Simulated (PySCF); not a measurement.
**The 30-electron isoelectronic series, spin-free X2C**

All values are computed (PySCF 2.14, energy differences of UHF-based or UKS calculations, no spin-orbit coupling). Each ion has its own even-tempered basis scaled to its charge (18s14p7d4f4g for the first); frozen: [Ne]. Ionisation energies in eV, correlation energies of the ion in mhartree.

```tsv
ion	configuration	UHF	LDA	PBE	PBE0	r2SCAN	MP2 (outer shells)	E_corr MP2	NIST (with spin-orbit, Breit and QED)
Ac⁵⁹⁺	[Ar] 3d10 4s2 (1S)	4086.9	4097.0	4098.5	4095.8	4090.6	4089.9	-1001.0	4093 ± 7 (t)
Th⁶⁰⁺	[Ar] 3d10 4s2 (1S)	4223.7	4233.9	4235.4	4232.7	4227.4	4226.6	-1002.1	4230 ± 10 (t)
Pa⁶¹⁺	[Ar] 3d10 4s2 (1S)	4363.3	4373.7	4375.3	4372.5	4367.1	4366.3	-1004.1	4370 ± 12 (t)
U⁶²⁺	[Ar] 3d10 4s2 (1S)	4505.7	4516.3	4517.9	4515.1	4509.6	4508.7	-1005.5	4513 ± 15 (t)
Np⁶³⁺	[Ar] 3d10 4s2 (1S)	4651.3	4662.1	4663.8	4661.0	4655.3	4654.3	-1007.7	4658 ± 19 (t)
Pu⁶⁴⁺	[Ar] 3d10 4s2 (1S)	4799.7	4810.6	4812.3	4809.4	4803.8	4802.7	-1008.4	4807 ± 24 (t)
Am⁶⁵⁺	[Ar] 3d10 4s2 (1S)	4951.0	4962.0	4963.9	4960.9	4955.1	4954.0	-1009.8	4960 ± 30 (t)
Cm⁶⁶⁺	[Ar] 3d10 4s2 (1S)	5105.7	5117.0	5118.9	5115.9	5110.0	5108.7	-1012.3	5110 ± 40 (t)
Bk⁶⁷⁺	[Ar] 3d10 4s2 (1S)	5263.4	5274.8	5276.7	5273.7	5267.8	5266.4	-1013.1	5270 ± 40 (t)
Cf⁶⁸⁺	[Ar] 3d10 4s2 (1S)	5424.2	5435.8	5437.8	5434.7	5428.7	5427.2	-1015.8	5430 ± 50 (t)
```

Each ion has its own basis, so a series isn't perfectly smooth.

NIST values marked (s) are semi-empirical, (t) theoretical. Open shells are high-spin determinants of the terms that Hund's rules give.
